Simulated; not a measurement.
Reactions of AlCl2HS, SMILES `[SH][Al]([Cl])[Cl]`.

Computed with an electronic-structure code on PBE0-D4/def2-TZVP structures; ΔE is electronic, products minus reactants. CBS: MP2 limit from def2 TZ/QZ plus the TZ coupled-cluster correction, frozen cores. This one scheme is used for every species. No spin–orbit coupling; open shells (•) take unrestricted orbitals. Each species was taken in one conformer, which may not be the lowest.

(1) Order these by ΔE at CCSD(T)/CBS, lowest first. (Estimate.)
A. `[SH][Al]([Cl])[Cl]` → `[Cl][Al][Cl]`• + `[SH]`•
B. `[SH][Al]([Cl])[Cl]` + `O[SiH3]` → `[SiH3][O][Al]([SH])[Cl]` + HCl
C. `[SH][Al]([Cl])[Cl]` + `CCNC` → `CC[N](C)[Al]([Cl])[Cl]` + H₂S
D. `[SH][Al]([Cl])[Cl]` + `FCS` → `[SH][Al]([SH])[Cl]` + `FCCl`

Largest T1 diagnostic: 0.012, for `[Cl][Al][Cl]`•.

Answers

(1) B (-0.4 kJ/mol), C (+19.5 kJ/mol), D (+59.5 kJ/mol), A (+406.4 kJ/mol).

Wall-clock times of runs on species here: PBE0-D4/def2-TZVP vibrational analysis (11 runs), 1.5 s to 2 min each. They ran on 2 to 4 threads of various AMD EPYC and Arm Neoverse processors (where recorded). Some shared hosts; development build.
